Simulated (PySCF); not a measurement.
## Electron correlation in Mo²⁺ (molybdenum, charge +2)

[Kr] 4d3 5s1, high-spin 5F determinant (an excited configuration). Computed with PySCF 2.14 in aug-cc-pVDZ-PP with ECP28MDF, with a scalar-relativistic core potential. Frozen: 4s2 4p6; 4 electrons correlated.

| level | correlation energy (mhartree) |
| --- | --- |
| CCSD | -25.66 |
| (T) | -0.13 |
| CCSD(T) | -25.79 |

Diagnostics: T1 = 0.0035, D1 = 0.0068, largest double amplitude 0.016.

Cost of the coupled-cluster step: roughly 1.1 core-seconds, for 4 correlated electrons.
